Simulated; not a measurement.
Two structures of C₂H₁₄AlNOSi₂, singlet, reached by relaxing down either side of one saddle point (PBE0-D4/def2-TZVP). Energies are electronic, without zero-point energy. Basis: def2-TZVPP and def2-QZVPP; cores frozen in the correlated methods. Extrapolation: Hartree–Fock as exp(−7.88 √X), correlation as X^−2.97. First:

Al1  (0.646, 0.486, -0.002)
C2  (0.899, 1.447, 1.694)
C3  (2.128, 0.199, -1.246)
N4  (-0.630, -0.861, 0.036)
Si5  (-2.119, -0.588, 0.821)
Si6  (-0.294, -2.351, -0.762)
H7  (-0.412, 2.729, -0.692)
O8  (-0.548, 1.810, -0.948)
H9  (-0.040, 1.665, 2.215)
H10  (1.504, 0.852, 2.387)
H11  (1.429, 2.399, 1.567)
H12  (1.802, -0.214, -2.206)
H13  (2.872, -0.491, -0.836)
H14  (2.655, 1.135, -1.460)
H15  (-2.049, -0.542, 2.307)
H16  (-2.647, 0.774, 0.420)
H17  (-3.166, -1.564, 0.419)
H18  (-0.422, -2.251, -2.245)
H19  (1.093, -2.808, -0.471)
H20  (-1.239, -3.405, -0.299)
H21  (-1.460, 1.577, -0.699)
(Å)

Second:

```xyz
21
angstrom
Al -0.0029 0.6254 -0.9696
C 1.2095 1.5217 1.7639
C 1.8076 0.4126 -1.6226
N -0.8776 -0.7932 -0.2737
Si -2.4911 -0.6994 0.3336
Si -0.0602 -2.3158 -0.1533
H 0.6752 2.2286 1.1246
O -0.8059 2.1044 -1.1799
H 1.1340 1.8664 2.7949
H 0.7675 0.5246 1.7021
H 2.2566 1.4772 1.4674
H 1.8150 -0.0378 -2.6200
H 2.4062 -0.2339 -0.9750
H 2.3113 1.3795 -1.6962
H -2.5638 -1.0698 1.7744
H -2.9847 0.7001 0.1957
H -3.4220 -1.5925 -0.4086
H 0.5254 -2.7234 -1.4588
H 1.0485 -2.2714 0.8415
H -1.0343 -3.3551 0.2819
H -1.7143 2.2518 -0.9223
```

**Question.** Which bonds change from the first to the second?

**Answer.** C₂H₁₂AlNSi₂ ([CH3][Al]([CH3])[N]([SiH3])[SiH3]) + H₂O → CH₁₀AlNOSi₂ ([CH3][Al]([OH])[N]([SiH3])[SiH3]) + CH₄; bonds formed: C2–H7; dative contacts that become bonds: Al1–O8; bonds broken: Al1–C2, H7–O8.

**Question.** Give the saddle point's structure and its height above each. (Judge from chemistry; the value comes from the calculation.)

**Answer.** By the calculation: 18.90 kcal/mol above the first and 37.29 kcal/mol above the second (CCSD(T) at an estimated basis limit (MP2 extrapolated from triple and quadruple zeta, plus CCSD(T) − MP2 in triple zeta)).
```xyz
21
angstrom
Al 0.4314 0.5835 -0.3553
C 0.9233 1.5472 1.4701
C 1.9856 0.2912 -1.4826
N -0.7231 -0.8032 -0.0907
Si -2.3352 -0.6312 0.4748
Si -0.1399 -2.4106 -0.3487
H 0.0088 2.1330 0.4505
O -0.5003 2.1753 -0.6214
H 0.2625 1.8662 2.2819
H 1.2849 0.5604 1.7986
H 1.7944 2.2053 1.4498
H 1.6970 -0.0823 -2.4703
H 2.6780 -0.4392 -1.0536
H 2.5442 1.2190 -1.6355
H -2.5071 -1.0093 1.9045
H -2.7521 0.8016 0.3562
H -3.2982 -1.4370 -0.3241
H -0.0950 -2.7841 -1.7894
H 1.2373 -2.5660 0.2007
H -1.0344 -3.3788 0.3492
H -1.4619 2.1590 -0.5650
```

The T1 diagnostic stays at or below 0.012.

The step is the kind of ligand exchange by which a precursor binds to a hydroxyl group, or is hydrolysed, in atomic layer deposition of oxides. Here a small cluster stands in for the surface site.

Labels in which every atom is bracketed show which atoms are joined, not bond orders.

For scale, one of the runs: CCSD(T)/def2-TZVPP, 446 basis functions, launched by `dft run in.yaml --threads 4 --pin off --events-out ev --progress --plain --max-ram 46080MiB --backend cuda --devices 0, --max-vram 37GiB`. Hardware: 4 CPU threads of an AMD EPYC 7R13 and a share of one NVIDIA H100, shared host. Wall time 41 s; peak host memory 0.93 GiB.
